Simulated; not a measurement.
The numbers below are computed, except where a source is named.
All-electron atom: Ac III in [Xe] 4f14 5d10 6s1.5 6p6 7s1.5 (fractional occupations, a model configuration).

Code: a radial shooting solver on a logarithmic mesh with Libxc functionals. Model: scalar-relativistic Kohn-Sham, PBEsol, spin-polarised, spherical densities, point nucleus; open shells are filled with parallel spins first (spin-orbit coupling, left out, can overturn this in heavy ions).

Energy parts (hartree):
part                       energy
total                 -25696.0710
kinetic                29855.5490
electron-nucleus      -64693.0780
Hartree                 9579.2917
exchange-correlation    -437.8337

Orbitals (lengths in bohr, moments of r in powers of bohr; r(max) is where P^2 peaks):
| orbital | occ. | eigenvalue (hartree) | r(max) | <r^4> | <r^2> |
|---|---|---|---|---|---|
| 1s up | 1 | -3936.117 | 0.008605 | 2.327e-07 | 0.0002868 |
| 1s down | 1 | -3936.116 | 0.008605 | 2.327e-07 | 0.0002868 |
| 2s up | 1 | -727.1711 | 0.05077 | 0.00003240 | 0.004306 |
| 2s down | 1 | -727.1704 | 0.05077 | 0.00003240 | 0.004306 |
| 2p up | 3 | -610.5158 | 0.04303 | 0.00002866 | 0.003792 |
| 2p down | 3 | -610.5150 | 0.04303 | 0.00002866 | 0.003792 |
| 3s up | 1 | -181.8103 | 0.1435 | 0.001148 | 0.02759 |
| 3s down | 1 | -181.8094 | 0.1435 | 0.001148 | 0.02759 |
| 3p up | 3 | -149.1594 | 0.1455 | 0.001340 | 0.02927 |
| 3p down | 3 | -149.1586 | 0.1455 | 0.001340 | 0.02927 |
| 3d up | 5 | -119.4490 | 0.1188 | 0.001032 | 0.02432 |
| 3d down | 5 | -119.4483 | 0.1188 | 0.001032 | 0.02432 |
| 4s up | 1 | -45.64421 | 0.3203 | 0.02371 | 0.1286 |
| 4s down | 1 | -45.64294 | 0.3203 | 0.02371 | 0.1286 |
| 4p up | 3 | -34.96960 | 0.3410 | 0.03257 | 0.1493 |
| 4p down | 3 | -34.96819 | 0.3410 | 0.03257 | 0.1493 |
| 4d up | 5 | -23.76022 | 0.3446 | 0.04161 | 0.1640 |
| 4d down | 5 | -23.75865 | 0.3446 | 0.04160 | 0.1640 |
| 4f up | 7 | -11.69751 | 0.3019 | 0.05184 | 0.1688 |
| 4f down | 7 | -11.69588 | 0.3019 | 0.05183 | 0.1688 |
| 5s up | 1 | -10.29606 | 0.6735 | 0.4560 | 0.5692 |
| 5s down | 1 | -10.29314 | 0.6735 | 0.4556 | 0.5690 |
| 5p up | 3 | -7.07191 | 0.7484 | 0.7572 | 0.7262 |
| 5p down | 3 | -7.06822 | 0.7484 | 0.7555 | 0.7255 |
| 5d up | 5 | -3.57918 | 0.8568 | 1.670 | 1.046 |
| 5d down | 5 | -3.57238 | 0.8564 | 1.662 | 1.044 |
| 6s up | 1 | -2.10347 | 1.454 | 11.02 | 2.782 |
| 6s down | 0.5 | -2.08687 | 1.454 | 11.04 | 2.785 |
| 6p up | 3 | -1.32358 | 1.726 | 24.71 | 4.112 |
| 6p down | 3 | -1.30837 | 1.728 | 24.71 | 4.114 |
| 7s up | 1 | -0.57901 | 3.333 | 285.4 | 14.30 |
| 7s down | 0.5 | -0.56192 | 3.329 | 291.3 | 14.40 |

The highest occupied level is 7s down at -15.291 eV. The density falls to 0.001 e/bohr^3 at r = 4.73 bohr. Summed over all electrons, <r^2> = 71.95 bohr^2, which gives a Langevin (diamagnetic) susceptibility term of -57 x 10^-6 cm^3/mol. Spin moment in Bohr magnetons: 1.

The calculation behind this took 0.46 s on one thread (processor not recorded).
